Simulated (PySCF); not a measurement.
How the electrostatic solvation energy scales with the dielectric constant

System: CH3BCl2S, singlet, geometry from GFN2-xTB. Level: M062X/6-31G (PySCF). Sums are taken with unrounded values, so a last digit can differ.

IEF-PCM at a fixed geometry gives E(solvent) - E(gas) = -2.94 kcal/mol in methanol (ε = 32.613). Other solvents: tetrahydrofuran (ε = 7.4257), toluene (ε = 2.3741).

Question: Estimate the other solvents by scaling with f(ε) = (ε - 1)/(2ε + 1) (Onsager, for a dipole).

Answer: f = 0.4774 for methanol; each estimate is -2.94 × f(ε)/0.4774.
| solvent | f(ε) | estimate (kcal/mol) | IEF-PCM run (kcal/mol) |
|---|---|---|---|
| tetrahydrofuran | 0.4054 | -2.49 | -2.46 |
| toluene | 0.2390 | -1.47 | -1.41 |
The scaling leaves out higher multipoles, the cavity's shape and the solute's polarisation. Cavity and dispersion terms are in neither column.
